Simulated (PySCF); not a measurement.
C3H9In, singlet, at a GFN2-xTB geometry (such geometries of metal compounds can be far from the true shape) (core potentials on In).

Input for PySCF:
```python
from pyscf import gto, scf, dft

mol = gto.M(
    atom='''
In   -0.00027071    0.00058834   -0.00069908
C    -1.54741402   -1.60362658   -0.25516667
H    -1.47645898   -2.03150186   -1.25510468
H    -2.54532539   -1.18425536   -0.13021367
H    -1.39904443   -2.39480853    0.47847392
C    -0.16211960    1.91699700   -1.15548571
H     0.80256149    2.17280153   -1.59247574
H    -0.46352417    2.72452625   -0.48838330
H    -0.90066120    1.82322629   -1.95032013
C     1.71103614   -0.31596421    1.41393740
H     2.33646867    0.57422770    1.46297261
H     2.31750483   -1.15712290    1.07865522
H     1.33272866   -0.54035921    2.41094086
''',
    basis='def2-svp',
    ecp={'In': 'def2-svp'},
    verbose=4,
)

mf = dft.RKS(mol)
mf.xc = 'bhandhlyp'
mf.kernel()
```

What HOMO energy does BHANDHLYP/def2-SVP (PySCF) give?

-7.87 eV

What is the computed total energy (BHANDHLYP/def2-SVP)?

-309.5859 Eh

Predict the dipole moment from BHANDHLYP/def2-SVP.

0.01 D

Predict the number of basis functions from BHANDHLYP/def2-SVP.

113

What HOMO-LUMO gap does BHANDHLYP/def2-SVP give?

7.60 eV

Estimate the Mulliken (on the basis functions themselves) charges in atom order that BHANDHLYP/def2-SVP returns for this input.

In1 0.64, C2 -0.34, H3 0.04, H4 0.04, H5 0.04, C6 -0.34, H7 0.04, H8 0.04, H9 0.04, C10 -0.34, H11 0.04, H12 0.04, H13 0.04

Roughly what does it cost on one core?

about 10 core-seconds (a rough figure).
